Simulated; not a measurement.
The numbers below are computed, except where a source is named.
Eu4+, configuration [Xe] 4f5. Level of theory: scalar-relativistic Kohn-Sham, PBE, spin-polarised, spherical densities, point nucleus; open shells are filled with parallel spins first (spin-orbit coupling, left out, can overturn this in heavy ions) (a radial shooting solver on a logarithmic mesh with Libxc functionals).

Unscreened Slater integrals over Kohn-Sham orbitals (cm^-1). They are taken over the spin-up orbitals.

integral    value
F0(4f,4f)  247960
F2(4f,4f)  118930
F4(4f,4f)   74822
F6(4f,4f)   53885
F0(4f,5p)  158850
F2(4f,5p)   55808
G2(4f,5p)   27633
G4(4f,5p)   21855
F0(4f,5s)  175290
G3(4f,5s)   32211
F0(4f,4d)  272460
F2(4f,4d)  131640
F4(4f,4d)   84258
G1(4f,4d)  154970
G3(4f,4d)   97619
G5(4f,4d)   69108
F0(5p,5p)  132700
F2(5p,5p)   72041
F0(5p,5s)  140530
G1(5p,5s)   94885
F0(5p,4d)  165000
F2(5p,4d)   48029
G1(5p,4d)   13482
G3(5p,4d)   13242
F0(5s,5s)  150450
F0(5s,4d)  183510
G2(5s,4d)   19836
F0(4d,4d)  305360
F2(4d,4d)  155470
F4(4d,4d)  104120

Derived for the open shells (J is the average intra-shell exchange parameter used in DFT+U). 4f: F4/F2 = 0.629, F6/F2 = 0.453, J = (286 F2 + 195 F4 + 250 F6)/6435 = 9647 cm^-1.

Time and hardware: the run behind this took 0.36 s on one thread of Arm Neoverse N1. The host was shared with other jobs, which can slow a run.
